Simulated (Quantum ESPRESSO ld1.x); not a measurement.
Values are calculated unless marked as measured or tabulated.
Am13+, configuration [Hg] 6p2 (the NIST ground configuration).

Code: ld1.x of Quantum ESPRESSO 7.5. Model: Dirac Kohn-Sham, LDA (Slater exchange, Perdew-Zunger correlation), spin-unpolarised, spherical densities, point nucleus; open shells fill j = l - 1/2 first.

Energy parts (hartree):
| part | energy |
|---|---|
| total | -30462.13 |
| kinetic | 38108.43 |
| electron-nucleus | -78689.50 |
| Hartree | 10603.18 |
| exchange-correlation | -484.24 |

Orbitals (lengths in bohr, moments of r in powers of bohr):
| orbital | occ. | eigenvalue (hartree) | <r^4> | small-component weight |
|---|---|---|---|---|
| 1s1/2 | 2 | -4611.14 | 1.645e-07 | 1.38e-01 |
| 2s1/2 | 2 | -878.689 | 0.00002196 | 3.26e-02 |
| 2p1/2 | 2 | -848.359 | 0.00001245 | 3.28e-02 |
| 2p3/2 | 4 | -683.208 | 0.00002486 | 2.73e-02 |
| 3s1/2 | 2 | -230.442 | 0.0007806 | 1.12e-02 |
| 3p1/2 | 2 | -216.681 | 0.0006585 | 1.12e-02 |
| 3p3/2 | 4 | -178.302 | 0.001088 | 9.59e-03 |
| 3d3/2 | 4 | -156.822 | 0.0006826 | 9.49e-03 |
| 3d5/2 | 6 | -149.182 | 0.0007865 | 9.10e-03 |
| 4s1/2 | 2 | -66.0033 | 0.01556 | 4.14e-03 |
| 4p1/2 | 2 | -59.7574 | 0.01571 | 4.04e-03 |
| 4p3/2 | 4 | -49.5559 | 0.02469 | 3.42e-03 |
| 4d3/2 | 4 | -39.7073 | 0.02532 | 3.21e-03 |
| 4d5/2 | 6 | -37.8506 | 0.02861 | 3.06e-03 |
| 4f5/2 | 6 | -24.8888 | 0.02844 | 2.73e-03 |
| 4f7/2 | 8 | -24.3896 | 0.03014 | 2.66e-03 |
| 5s1/2 | 2 | -21.1892 | 0.2569 | 1.41e-03 |
| 5p1/2 | 2 | -18.6763 | 0.2990 | 1.32e-03 |
| 5p3/2 | 4 | -16.0638 | 0.4586 | 1.11e-03 |
| 5d3/2 | 4 | -12.3336 | 0.6678 | 9.29e-04 |
| 5d5/2 | 6 | -11.9205 | 0.7467 | 8.85e-04 |
| 6s1/2 | 2 | -8.97130 | 3.461 | 4.86e-04 |
| 6p1/2 | 2 | -8.03442 | 4.346 | 4.42e-04 |
| 5f5/2 | 0 | -7.66818 | 1.689 | 6.03e-04 |
| 5f7/2 | 0 | -7.59018 | 1.765 | 5.91e-04 |
| 6p3/2 | 0 | -7.29475 | 6.138 | 3.89e-04 |
| 7s1/2 | 0 | -4.97140 | 27.81 | 2.33e-04 |

The highest occupied level is 6p1/2 at -218.63 eV. Summed over all electrons, <r^2> = 22.40 bohr^2, which gives a Langevin (diamagnetic) susceptibility term of -17.7 x 10^-6 cm^3/mol.

Cost: the run behind this took 0.8 s of wall time on one thread (processor not recorded).
